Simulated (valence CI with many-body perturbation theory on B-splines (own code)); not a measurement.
The numbers below are computed, except where a source is named.
Basis-set convergence for Bk84+

Method: valence CI with perturbative core correlation (CI+MBPT): three valence electrons over a frozen Dirac-Fock core [Ne], radial functions for each j: 9 s, 9 p, 8 d, 6 f, 3 g, 1 h, with the one-electron correlation potential Σ1 (screened to all orders), the two-electron term Σ2, the three-electron term Σ3, Breit, model QED; selected single and double excitations, second order for the rest, scaled by the run's own slope (own B-spline code, finite nucleus).

No measured spectrum was set against this ion. As an estimate, large intervals hold to a few tenths of a per cent, small ones and those within an open d or f shell to about a per cent.

The reference run has the lowest level (3s^2 3p1/2) J=1/2 and an ionisation energy of 13299.2 eV. Its largest variational space holds 8382 state functions.

Levels are named by their leading jj configuration (3d3/2^4 stands for four electrons in 3d with j = 3/2), which in mixed levels can hold well under half, so a name can repeat and another be missing. Letters in brackets count levels of one name in rising energy.

Changed runs:
A. basis 6 s, 6 p, 5 d, 3 f, 1 g
B. basis 5 s, 5 p, 4 d, 2 f

Excitation energies of the reference run in cm⁻¹, and shifts in cm⁻¹:

```
                     Level  Reference       A       B
        (3s 3p1/2^2) J=1/2    2151240     -82    -163
        (3s^2 3p3/2) J=3/2   11162700     -39    -138
(3s 3p1/2 3p3/2) J=3/2 [a]   12940100    -251    -787
    (3s 3p1/2 3p3/2) J=5/2   13156900     -31    -207
(3s 3p1/2 3p3/2) J=3/2 [b]   13335100     -39    -198
    (3s 3p1/2 3p3/2) J=1/2   13503700     -25     -45
        (3s^2 3d3/2) J=3/2   13896700    +292    +913
(3s 3p1/2 3d3/2) J=3/2 [a]   15311600    -152    -544
     (3p1/2^2 3p3/2) J=3/2   15535900    -121    -305
    (3s 3p1/2 3d3/2) J=5/2   15548800    +111    +123
    (3s 3p1/2 3d3/2) J=1/2   15876700    +206    +471
(3s 3p1/2 3d3/2) J=3/2 [b]   16026700    +217    +771
    Ionisation energy (eV)    13299.2  -0.022  -0.085
```

Time and hardware: 3 timed runs behind this took 7.2 to 13 s of wall time each, on one thread of Arm Neoverse V2. The hosts were shared, so the times are rough.
